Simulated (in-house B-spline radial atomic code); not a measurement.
Whole-atom quantities along the 93-electron series, configuration [Rn] 5f7. Computed with an all-electron radial atomic-structure program (B-spline basis): non-relativistic Hartree-Fock, average of the configuration, point nuclei.

For ions that NIST doesn't list, the configuration is carried over from the isoelectronic series.

This level leaves out relativity, spin-orbit splitting included, which matters for heavy ions.

```csv
ion,Z,E/Z² (Eh),Σ<r²> (bohr²),n(0)/Z³ (bohr⁻³),Lamb diamagnetic shielding (ppm),repulsion over attraction
Rg18+,111,-3.2428,22.5,0.72645,14923.3,0.14371
Cn19+,112,-3.2526,21.615,0.72667,15088.1,0.14286
Fl21+,114,-3.2717,20.013,0.72711,15417.4,0.14117
Mc22+,115,-3.2811,19.285,0.72732,15582,0.14034
Lv23+,116,-3.2903,18.601,0.72753,15746.6,0.1395
Ts24+,117,-3.2995,17.956,0.72774,15911.1,0.13867
Og25+,118,-3.3085,17.347,0.72794,16075.6,0.13785
```

**Question.** With what power of Z does the column «Σ<r²> (bohr²)» change over this range?

**Answer.** A fit of the logarithm of its size against log Z from Z = 111 to 118 has slope -4.26. Unscreened non-relativistic hydrogenic orbitals would give -2.

Timing: 7 timed runs behind this took 0.08 to 0.15 s of wall time each (median 0.13 s), on one thread (processor not recorded).
